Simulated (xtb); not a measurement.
xtb input (GFN2-xTB) for KF as a triplet (`--uhf 2`), an excited state; the ground state is the ionic closed-shell singlet:

```bash
xtb mol.xyz --gfn 2 --ohess tight --chrg 0 --uhf 2
```
mol.xyz:
```
2

K     -0.57876337    -0.44881771    -0.71250826
F      0.50090252     0.47846255     0.75418682
```

Output (in the triplet the optimisation pulls K and F apart into a loosely bound pair of nearly neutral atoms; the values below belong to that pair, not to ground-state KF):

```
-----------------------------------------------------------
     |                   =====================                   |
     |                           x T B                           |
     |                   =====================                   |
     |                         S. Grimme                         |
     |          Mulliken Center for Theoretical Chemistry        |
     |                    University of Bonn                     |
      -----------------------------------------------------------

   xtb is free software: you can redistribute it and/or modify it under
   the terms of the GNU Lesser General Public License as published by
   the Free Software Foundation, either version 3 of the License, or
   (at your option) any later version.

   xtb is distributed in the hope that it will be useful,
   but WITHOUT ANY WARRANTY; without even the implied warranty of
   MERCHANTABILITY or FITNESS FOR A PARTICULAR PURPOSE.  See the
   GNU Lesser General Public License for more details.

   Cite this work as:
   * C. Bannwarth, E. Caldeweyher, S. Ehlert, A. Hansen, P. Pracht,
     J. Seibert, S. Spicher, S. Grimme, WIREs Comput. Mol. Sci., 2020, 11,
     e01493. DOI: 10.1002/wcms.1493

   for GFN2-xTB:
   * C. Bannwarth, S. Ehlert and S. Grimme., J. Chem. Theory Comput., 2019,
     15, 1652-1671. DOI: 10.1021/acs.jctc.8b01176
   for GFN1-xTB:
   * S. Grimme, C. Bannwarth, P. Shushkov, J. Chem. Theory Comput., 2017,
     13, 1989-2009. DOI: 10.1021/acs.jctc.7b00118
   for GFN0-xTB:
   * P. Pracht, E. Caldeweyher, S. Ehlert, S. Grimme, ChemRxiv, 2019, preprint.
     DOI: 10.26434/chemrxiv.8326202.v1
   for GFN-FF:
   * S. Spicher and S. Grimme, Angew. Chem. Int. Ed., 2020, 59, 15665-15673.
     DOI: 10.1002/anie.202004239

   for ALPB and GBSA implicit solvation:
   * S. Ehlert, M. Stahn, S. Spicher, S. Grimme, J. Chem. Theory Comput.,
     2021, 17, 4250-4261. DOI: 10.1021/acs.jctc.1c00471

   for ddCOSMO and CPCM-X implicit solvation:
   * M. Stahn, S. Ehlert, S. Grimme, J. Phys. Chem. A,
     2023, XX, XXXX-XXXX. DOI: 10.1021/acs.jpca.3c04382

   for DFT-D4:
   * E. Caldeweyher, C. Bannwarth and S. Grimme, J. Chem. Phys., 2017,
     147, 034112. DOI: 10.1063/1.4993215
   * E. Caldeweyher, S. Ehlert, A. Hansen, H. Neugebauer, S. Spicher,
     C. Bannwarth and S. Grimme, J. Chem. Phys., 2019, 150, 154122.
     DOI: 10.1063/1.5090222
   * E. Caldeweyher, J.-M. Mewes, S. Ehlert and S. Grimme, Phys. Chem. Chem. Phys.
     2020, 22, 8499-8512. DOI: 10.1039/D0CP00502A

   for sTDA-xTB:
   * S. Grimme and C. Bannwarth, J. Chem. Phys., 2016, 145, 054103.
     DOI: 10.1063/1.4959605

   in the mass-spec context:
   * V. Asgeirsson, C. Bauer and S. Grimme, Chem. Sci., 2017, 8, 4879.
[...]

Wiberg/Mayer (AO) data.
largest (>0.10) Wiberg bond orders for each atom

 ---------------------------------------------------------------------------
     #   Z sym  total        # sym  WBO       # sym  WBO       # sym  WBO
 ---------------------------------------------------------------------------
     1  19 K    0.013
     2   9 F    0.013
 ---------------------------------------------------------------------------

molecular dipole:
                 x           y           z       tot (Debye)
 q only:        0.032       0.027       0.043
   full:        0.089       0.077       0.121       0.429
molecular quadrupole (traceless):
                xx          xy          yy          xz          yz          zz
 q only:       -0.007      -0.002       0.002      -0.003       0.003       0.005
  q+dip:        0.062      -0.369       0.200      -0.584      -0.485      -0.262
   full:        0.094      -0.508       0.274      -0.804      -0.674      -0.367

           -------------------------------------------------
          |                Geometry Summary                 |
           -------------------------------------------------

      molecular mass/u    :       58.0967041
   center of mass at/Å    :       -0.4793332      -0.3634164      -0.5774275
  moments of inertia/u·Å² :       -0.8047573E-13   0.2969257E+03   0.2969257E+03
rotational constants/cm⁻¹ :       -0.2094747E+15   0.5677390E-01   0.5677390E-01

           -------------------------------------------------
          |               Frequency Printout                |
Molecule has the following symmetry elements: (Cinf) (sigma)
It seems to be the Cinfv point group
           -------------------------------------------------
 vibrational frequencies (cm⁻¹)
eigval :        0.00     0.00     0.00     0.00     0.00    32.92
 reduced masses (amu)
   1: 25.57   2: 25.57   3: 32.53   4: 32.53   5: 32.53   6: 25.57
 IR intensities (km·mol⁻¹)
   1:  0.03   2:  0.03   3:  0.00   4:  0.00   5:  0.00   6:  1.19
 Raman intensities (Ä⁴*amu⁻¹)
   1:  0.00   2:  0.00   3:  0.00   4:  0.00   5:  0.00   6:  0.00
 output can be read by thermo (or use thermo option).
 writing <g98.out> molden fake output.
 recommended (thermochemical) frequency scaling factor: 1.0
           -------------------------------------------------
          |             Thermodynamic Functions             |
           -------------------------------------------------

cin symmetry found (for desy threshold:  0.10E+00) used in thermo

          ...................................................
          :                      SETUP                      :
          :.................................................:
          :  # frequencies                           1      :
          :  # imaginary freq.                       0      :
          :  linear?                              true      :
          :  only rotor calc.                    false      :
          :  symmetry                              cin      :
          :  rotational number                       1      :
          :  scaling factor                  1.0000000      :
          :  rotor cutoff                   50.0000000 cm⁻¹ :
          :  imag. cutoff                  -20.0000000 cm⁻¹ :
          :.................................................:

    mode    ω/cm⁻¹     T·S(HO)/kcal·mol⁻¹    T·S(FR)/kcal·mol⁻¹   T·S(vib)
   ------------------------------------------------------------------------
       1     32.92    -1.68305 ( 15.82%)    -1.17957 ( 84.18%)    -1.25924
   ------------------------------------------------------------------------

   temp. (K)  partition function   enthalpy   heat capacity  entropy
                                   cal/mol     cal/K/mol   cal/K/mol   J/K/mol
 298.15  VIB   6.81                  546.680      1.150      4.224
         ROT  0.365E+04              592.502      1.987     18.288
         INT  0.248E+05             1139.181      3.137     22.511
         TR   0.428E+27             1481.254      4.968     38.082
         TOT                        2620.4351     8.1056    60.5933   253.5225

       T/K    H(0)-H(T)+PV         H(T)/Eh          T*S/Eh         G(T)/Eh
   ------------------------------------------------------------------------
    298.15    0.417593E-02    0.425093E-02    0.287898E-01   -0.245389E-01
   ------------------------------------------------------------------------

         :::::::::::::::::::::::::::::::::::::::::::::::::::::
         ::                  THERMODYNAMIC                  ::
         :::::::::::::::::::::::::::::::::::::::::::::::::::::
         :: total free energy          -4.810292170038 Eh   ::
         ::.................................................::
         :: total energy               -4.785753259624 Eh   ::
         :: zero point energy           0.000075005171 Eh   ::
         :: G(RRHO) w/o ZPVE           -0.024613915585 Eh   ::
         :: G(RRHO) contrib.           -0.024538910414 Eh   ::
         :::::::::::::::::::::::::::::::::::::::::::::::::::::

optimized geometry written to: xtbopt.xyz

           -------------------------------------------------
          | TOTAL ENERGY               -4.785753259624 Eh   |
          | TOTAL ENTHALPY             -4.781502325378 Eh   |
          | TOTAL FREE ENERGY          -4.810292170038 Eh   |
          | GRADIENT NORM               0.000066371327 Eh/α |
          | HOMO-LUMO GAP               3.493430825925 eV   |
           -------------------------------------------------

------------------------------------------------------------------------
------------------------------------------------------------------------
 total:
Note: The following floating-point exceptions are signalling: IEEE_UNDERFLOW_FLAG IEEE_DENORMAL
normal termination of xtb
 SCF:
 ANC optimizer:
 analytical hessian:
```
